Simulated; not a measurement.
Isomers of C10H14CoF6N2O4 (quartet), relaxed with r2SCAN-D4/def2-SVP; total energies from the program at r2SCAN0-D4/def2-TZVP.

```json
{"isomer": "A", "description": "trans-Co(NH3)2(tfac)2 (C10H14CoF6N2O4)", "energy (Eh)": "-2781.61627"}
{"isomer": "B", "description": "cis-Co(NH3)2(tfac)2 (C₁₀H₁₄CoF₆N₂O₄)", "energy (Eh)": "-2781.61559"}
```

Single mean-field runs in def2-TZVP are fitted with def2-universal-jkfit.

Problem. Work out the relative energies (1 Eh = 2625.5 kJ/mol) and the Boltzmann populations at 1200 K from electronic energies alone (R = 8.314 J/mol/K).

Solution. ΔE: A 0.0, B 1.8 kJ/mol. RT = 9.98 kJ/mol. Factors exp(−ΔE/RT): A 1, B 0.835; sum 1.835. Populations: A 54.5 %, B 45.5 %. Zero-point energy, vibrational entropy and symmetry numbers are left out and can shift these; an error of 4 kJ/mol changes a ratio by a factor of 1.5. Over the other density-functional and correlated levels in def2 sets, the gap between A and B ranges from -4 to 3 kJ/mol.

Run times: of two timed runs behind this (r2SCAN0-D4/def2-TZVP single point; inputs of 37 atoms), the shorter took 18 s of wall time and the longer 19 s, on one NVIDIA H100 GPU, with 2 threads of AMD EPYC 7R13. The hosts and some GPUs were shared, and the program was a development build.
